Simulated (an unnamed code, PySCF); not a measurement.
Gas-phase reaction R1 + R2 → P1, each structure at its B3LYP-D3(BJ)/def2-TZVP stationary point, reached from a drawn start (curvature not checked).
R1, FH5OSi (SMILES F[SiH3].O) (charge 0, multiplicity 1):
```xyz
8

Si    -0.020    -0.056     1.081
F      0.081    -0.125     2.694
H      1.374    -0.039     0.593
H     -0.739     1.192     0.770
H     -0.748    -1.268     0.665
O     -0.257     0.069    -1.662
H      0.114     0.879    -2.028
H      0.195    -0.652    -2.113
```
P1, FH7O2Si (SMILES F[SiH3].O.O) (charge 0, multiplicity 1):
```json
[
 {"atom": "Si", "x (Å)": "-0.0263", "y (Å)": "-0.7061", "z (Å)": "1.5411"},
 {"atom": "F", "x (Å)": "0.0148", "y (Å)": "-0.4785", "z (Å)": "3.1473"},
 {"atom": "H", "x (Å)": "1.3581", "y (Å)": "-1.0614", "z (Å)": "1.1796"},
 {"atom": "H", "x (Å)": "-0.4449", "y (Å)": "0.6106", "z (Å)": "1.0121"},
 {"atom": "H", "x (Å)": "-1.0121", "y (Å)": "-1.7752", "z (Å)": "1.3263"},
 {"atom": "O", "x (Å)": "-0.1281", "y (Å)": "-0.9829", "z (Å)": "-1.0569"},
 {"atom": "H", "x (Å)": "-0.0079", "y (Å)": "-0.0836", "z (Å)": "-1.4161"},
 {"atom": "H", "x (Å)": "0.5890", "y (Å)": "-1.5153", "z (Å)": "-1.4152"},
 {"atom": "O", "x (Å)": "0.1407", "y (Å)": "1.7505", "z (Å)": "-1.5946"},
 {"atom": "H", "x (Å)": "0.0785", "y (Å)": "2.0182", "z (Å)": "-0.6693"},
 {"atom": "H", "x (Å)": "-0.5617", "y (Å)": "2.2236", "z (Å)": "-2.0541"}
]
```
R2: H2O (SMILES O), charge 0, multiplicity 1.

P less R. No zero-point or thermal terms. One arrangement of each flexible species, with no search for the lowest. No counterpoise correction.

Correlated levels freeze the cores.

The values were computed with the unnamed code (Gaussian basis) for Hartree–Fock, density functionals and correlated methods; PySCF for the D3/D4 terms. All values are computed, each at the level named.

One of these levels gives -6.02 kcal/mol for the reaction energy. Which?
A) SCS-MP2/aug-cc-pV(Q+d)Z
B) SVWN5/def2-TZVPPD
C) PBE-D4/def2-TZVPPD
D) revPBE-D4/def2-TZVPPD

A, SCS-MP2/aug-cc-pV(Q+d)Z. The others give -12.25 (SVWN5/def2-TZVPPD), -7.85 (PBE-D4/def2-TZVPPD), -6.52 (revPBE-D4/def2-TZVPPD)

The unnamed code is an electronic-structure program.
